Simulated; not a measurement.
Reactions of `NBCF`.

Program: an electronic-structure code. Geometries: PBE0-D4/def2-TZVP. ΔE: electronic, gas phase. CBS: MP2 limit from def2 TZ/QZ plus the TZ coupled-cluster correction, frozen cores. This one scheme is used for every species, atoms too. DFT in def2-TZVPP. No spin–orbit coupling; open shells (•) take unrestricted orbitals. Spin–orbit coupling would lower the free atoms: a little for B, C, F. Bonds to Ga, Se are less sure, by a few kJ/mol each and by 10 to 20 or more in all where they break to atoms, as the def2 sets lack core-valence functions. Scalar relativity is left out up to krypton. Each species was taken in one conformer, which may not be the lowest.

```csv
reaction,ωB97X-V (eV),MP2/CBS(def2) (eV),B2PLYP (eV),CCSD(T)/CBS(def2) (eV)
`NBCF` → `NBF` + `[CH2]` (triplet),2.81,2.67,2.54,2.63
`NBCF` → `BN` + `[CH]F`,4.26,4.48,4.19,4.20
`NBCF` + `C[SeH]` → `C[Se]BCF` + NH₃,0.68,0.55,0.68,0.59
`NBCF` → B• + C• + F• + 5 H• + N•,35.36,35.74,35.04,35.15
`NBCF` + `N=CO` → `NB/N=C/O` + fluoromethane,-0.60,-0.67,-0.66,-0.62
`NBCF` + `[CH3][GaH][NH2]` → `[CH3][GaH][NH]CF` + `BN`,0.34,0.38,0.36,0.38
`NBCF` + H₂O → `OBCF` + NH₃,0.08,0.14,0.08,0.12
`NBCF` + HCl → `FCBCl` + NH₃,0.56,0.53,0.58,0.56
`NBCF` + NH₃ → `NBN` + fluoromethane,-0.84,-0.88,-0.89,-0.84
`NBCF` + H₂O → `NBO` + fluoromethane,-1.13,-1.11,-1.18,-1.09
```

Largest T1 diagnostic: 0.018, for `[CH]F`.

Wall times of runs on species here (2 to 12 atoms): PBE0-D4/def2-TZVPP single point (19 runs), 0.2 to 3.9 s each on 2 to 4 threads; PBE0-D4/def2-TZVP vibrational analysis (17 runs), 0.8 s to 2.7 min each on 2 threads. They ran on various AMD EPYC and Arm Neoverse processors (where recorded). Some hosts were shared, and the program was a development build.
